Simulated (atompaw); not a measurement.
**PBEsol PAW (atompaw) dataset for Cd (Z = 48), scalar-relativistic all-electron reference.**

```json
{"Element": "Cd (Z = 48)", "Generator": "atompaw 4.2.0.5", "Type": "PAW", "Functional": "PBEsol", "Relativity": "scalar-relativistic", "Frozen core": "[Kr]", "Valence charge": "12", "Reference configuration": "4d10 5s2 5p0", "Partial waves": "5s (bound): rc 2.35 bohr; 5s channel at 0.5 Ry: rc 2.35 bohr; 5p (bound, empty): rc 3.00 bohr; 5p channel at 0.8 Ry: rc 3.00 bohr; 4d (bound): rc 3.00 bohr; 4d channel at -0.2 Ry: rc 3.00 bohr", "Local potential": "ultrasoft scheme with l = 3 at 1 Ry, radius 2.60 bohr", "Core correction": "smooth core density matched at 2.00 bohr", "Augmentation charge": "besselshape compensation charge, radius 3.00 bohr; PAW radius 3.00 bohr; waves and projectors: custom polynom2 7 10 vanderbiltortho"}
```

Question: Does the generator finish with these settings?

Answer: Yes, a potential is produced.

Question: Estimate the cutoffs (Ry, on a coarse ladder) from which the occupation-weighted sum of valence levels, in a spherical-Bessel basis at the reference potential, stays within 10 and 1 mRy of its value at 400 Ry.

Answer: 21 Ry and 40 Ry.

Question: What does a ghost test show?

Answer: No extra level below or beside the all-electron valence levels (s, p, d, f tested).

Question: Is the overlap operator S = 1 + Σ q|β⟩⟨β| positive definite (Bessel basis up to 400 Ry)?

Answer: Yes: its lowest eigenvalue is 0.26 (s channel).

Question: Which valence shell sets the plane-wave cutoff?

Answer: 4d: its level needs 21 Ry to come within 1 mRy, against 8 Ry for 5s.

The atompaw run behind this needed 4.2 s (wall time) on one thread (processor not recorded).
